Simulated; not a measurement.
`CN[SiH2]F` + `[BH2][Al]([CH3])[NH2]` → `[CH3][Al]([NH2])[SiH2]F` + `BNC`  (redistribution)

Computed with an electronic-structure code on PBE0-D4/def2-TZVP structures; ΔE is electronic, products minus reactants. CCSD(T)/CBS adds triple-zeta CCSD(T) − MP2 to the extrapolated MP2 energy (def2 sets, frozen cores). DFT in def2-TZVPP. B3LYP here is the variant with VWN-RPA as its local correlation; programs differ in this. Each species was taken in one conformer, which may not be the lowest.

```csv
level,ΔE (kJ/mol),difference from CCSD(T)/CBS
r2SCAN-D4,-120.3,-10.3
PBE0-D4,-123.6,-13.6
B3LYP-D4,-118.9,-8.9
ωB97X-V,-111.8,-1.8
PBE,-132.6,-22.6
r2SCAN,-120.4,-10.4
B3LYP,-119.9,-9.9
HF/def2-TZVPP,-95.7,14.3
MP2/def2-TZVPP,-109.9,0.1
SCS-MP2/def2-TZVPP,-107.2,2.8
CCSD/def2-TZVPP,-107.8,2.2
CCSD(T)/def2-TZVPP,-111.5,-1.5
HF/def2-QZVPP,-94.6,15.4
SCS-MP2/def2-QZVPP,-106.0,4.0
MP2/CBS(def2),-108.4,1.6
CCSD/CBS(def2),-106.4,3.6
CCSD(T)/CBS,-110.0,0
```

Largest T1 diagnostic among the species: 0.012.

In def2-TZVPP, CCSD(T) changes the Hartree–Fock value by −15.7 kJ/mol (the triples alone add −3.6 kJ/mol) and MP2 changes it by −14.2 kJ/mol. From PBE to PBE0 (25 % exact exchange), in def2-TZVPP and without D4, ΔE moves by +8.6 kJ/mol.

CCSD(T)/CBS has its own doubt, a few kJ/mol and more with outer-core shells, so smaller differences from it don't rank the levels.

Wall-clock times of runs on species here (9 to 12 atoms): PBE0-D4/def2-TZVPP single point (4 runs), 0.85 to 3.2 s each; PBE0-D4/def2-TZVP vibrational analysis (3 runs), 28 s to 3.2 min each. They ran on 2 to 4 threads of various AMD EPYC, Arm Neoverse and Intel Xeon processors. The hosts were shared, and the program was a development build.
